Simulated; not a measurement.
A geometry optimisation was started from the structure below. C2H5Si (intended: SMILES [CH2][Si]C), torsions set: C1-Si2-C3-H6 = 0 deg, H4-C1-Si2-C3 = 60 deg.

```xyz
8

C      0.8635    -0.6009    -1.4833
Si    -0.7054    -0.5650    -0.6342
C     -0.7533     0.3469     1.0496
H      1.7185    -1.0596    -1.0063
H      1.1441     0.2549    -2.0854
H      0.2338     0.7437     1.2786
H     -1.4510     1.1812     1.0096
H     -1.0501    -0.3013     1.8715
```
Charge 0, spin multiplicity 2.

### Question
What does the optimisation end at, by r2SCAN0/def2-TZVP, unrestricted?

### Answer
After 17 energy evaluations the energy has fallen by 18.8 kcal/mol and the intended bonds are there. The end point (Cs): minimum. The set torsions now read 0, 0°.

Final geometry:
```xyz
8

C      0.9154    -0.3968    -1.4453
Si    -0.5932    -0.1868    -0.6892
C     -0.7776     0.3044     1.1083
H      1.8403    -0.2505    -0.9011
H      1.0227    -0.6798    -2.4806
H      0.2206     0.4180     1.5290
H     -1.3129     1.2452     1.2075
H     -1.3152    -0.4539     1.6716
```

At the end point <S²> = 0.79. Bonds are judged by distance (1.2 times the sum of covalent radii, 1.32 for bridging hydrogen, 1.5 where pieces are held stiffly; atoms across a flat four-ring of two O, N, S or halogen bridges, and doubly bridged s-block atoms, are not joined).
